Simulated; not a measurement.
Someone proposes this structure and relaxes it. [Ru(O)4]+ (intended: bonds Ru1–O2, Ru1–O3, Ru1–O4, Ru1–O5), positions of Ru1 and O4 exchanged.

```xyz
5

Ru    -0.9269    -0.9912    -0.8544
O      1.1167     0.6432    -0.9544
O      0.7128    -0.8190     1.1801
O      0.0000     0.0000     0.0000
O     -0.9026     1.1669     0.6286
```
Charge +1, spin multiplicity 2.

**Question.** Where does a relaxation with PBE-D3(BJ)/def2-TZVP with def2 ECPs, unrestricted take it?

**Answer.** After 28 energy evaluations the energy has fallen by 1188.4 kJ/mol and it rearranges. Against the start: Newly counted as bonds: Ru1–O2 (2.62 → 1.65 Å), Ru1–O3 (2.62 → 1.65 Å), Ru1–O5 (2.62 → 1.99 Å), O4–O5 (1.60 → 1.30 Å). The end point (C2): minimum.

Final geometry:
```xyz
5

Ru     0.1653    -0.3615    -0.1947
O      0.8004    -0.2059    -1.7148
O      0.1112    -1.7885     0.6414
O      0.0612     1.3645     0.7970
O     -1.1380     0.9912     0.4709
```

The intended structure (bonds Ru1–O2, Ru1–O3, Ru1–O4, Ru1–O5) lies 5.80 kJ/mol higher at this level. At the end point <S²> = 0.77. Spin–orbit coupling is left out, which matters for heavy atoms. The multiplicity was held at 2; other spin states were not compared, and one may lie lower. Bonds are judged by distance (1.2 times the sum of covalent radii, 1.32 for bridging hydrogen, 1.5 where pieces are held stiffly; atoms across a flat four-ring of two O, N, S or halogen bridges, and doubly bridged s-block atoms, are not joined).
